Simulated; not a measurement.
`BN([SiH2][SiH3])[SiH2]Cl` + CH₃SH → `CS[SiH2][SiH3]` + `BN[SiH2]Cl`  (ligand exchange at the Si–N bond)

Program: an electronic-structure code. Geometries: PBE0-D4/def2-TZVP. ΔE: electronic, gas phase. CCSD(T)/CBS is the MP2 limit (def2-TZVPP, def2-QZVPP) plus CCSD(T) − MP2 in def2-TZVPP, frozen cores. This one scheme is used for every species. DFT in def2-TZVPP. B3LYP here is the variant with VWN-RPA as its local correlation; programs differ in this. One conformer a species, not always the lowest.

`BN([SiH2][SiH3])[SiH2]Cl`:

```xyz
15

B    -1.724   -0.565   -0.762
N    -0.380   -0.143   -0.837
Si    0.141    1.209    0.181
Si    0.326    0.546    2.417
Si    0.759   -0.954   -1.863
Cl    2.240   -1.792   -0.707
H    -2.482    0.022   -0.040
H    -2.100   -1.497   -1.415
H     1.463    1.654   -0.339
H    -0.831    2.322    0.027
H     0.698    1.716    3.258
H    -0.977    0.006    2.889
H     1.366   -0.507    2.553
H     1.429    0.014   -2.758
H     0.073   -2.031   -2.604
```

CH₃SH:

Z-matrix (Å, degrees):
```
C
S 1 1.806
H 1 1.089 2 111.5
H 1 1.089 2 111.5 3 -123.8
H 1 1.090 2 106.2 3 118.1
H 2 1.342 1 97.1 3 61.9
```

`CS[SiH2][SiH3]`:

Z-matrix (Å, degrees):
```
C
S 1 1.816
H 1 1.090 2 111.0
H 1 1.090 2 111.0 3 -122.6
H 1 1.090 2 106.8 3 118.7
Si 2 2.128 1 100.1 3 61.3
Si 6 2.338 2 107.2 1 -179.9
H 6 1.491 2 110.5 1 -59.0
H 6 1.491 2 110.5 1 59.2
H 7 1.486 6 110.2 2 -59.9
H 7 1.488 6 109.4 2 -179.7
H 7 1.486 6 110.2 2 60.6
```

`BN[SiH2]Cl`:

Cartesian coordinates in Å:
```
B -1.144 -1.080 -0.160
N -0.296 -0.225 0.559
Si 0.987 0.721 -0.113
Cl 0.483 2.713 -0.172
H -0.982 -1.191 -1.340
H -2.003 -1.682 0.416
H -0.460 -0.139 1.553
H 2.188 0.627 0.747
H 1.228 0.255 -1.491
```

Is it downhill or uphill in electronic energy at CCSD(T)/CBS, and by how much? (An estimate is asked.)

Computed: Downhill: ΔE = -18.0 kJ/mol.

What do these levels give: PBE0-D4, B3LYP-D4, PBE, PBE0, B3LYP, HF/def2-TZVPP, CCSD/def2-TZVPP, CCSD(T)/def2-TZVPP, HF/def2-QZVPP, HF/CBS(def2), MP2/CBS(def2), CCSD/CBS(def2)? (Best estimate.)

Computed: PBE0-D4 -24.9, B3LYP-D4 -17.3, PBE -34.1, PBE0 -31.2, B3LYP -27.8, HF/def2-TZVPP -20.4, CCSD/def2-TZVPP -14.7, CCSD(T)/def2-TZVPP -14.8, HF/def2-QZVPP -19.2, HF/CBS(def2) -19.1, MP2/CBS(def2) -19.8, CCSD/CBS(def2) -18.0 kJ/mol.

Largest T1 diagnostic among the species: 0.012.

The D4 term adds +10.5 kJ/mol with B3LYP and +6.3 kJ/mol with PBE0; it sums over pairs of atoms, weighted by their polarisabilities, and B3LYP, whose exchange is more repulsive, gets the larger term. In def2-TZVPP, CCSD(T) changes the Hartree–Fock value by +5.7 kJ/mol (the triples alone add −0.0 kJ/mol) and MP2 changes it by +3.9 kJ/mol.

Wall times of runs on species here (6 to 15 atoms): PBE0-D4/def2-TZVPP single point (4 runs), 0.35 to 6.5 s each on 2 to 4 threads, plus one NVIDIA H100 GPU for one of the runs; MP2/def2-QZVPP single point (3 runs), 9.5 to 23 s each on 2 to 4 threads, plus one NVIDIA H100 GPU for one of the runs; PBE0-D4/def2-TZVP relaxation (4 runs), 2.7 to 71 s each on 2 to 4 threads, plus one NVIDIA H100 GPU for one of the runs; PBE0-D4/def2-TZVP vibrational analysis (2 runs), 7.5 to 60 s each on 2 to 4 threads. They ran on various AMD EPYC, Arm Neoverse and Intel Xeon processors (where recorded). Some hosts and some GPUs were shared, so the times are rough. The program was a development build.
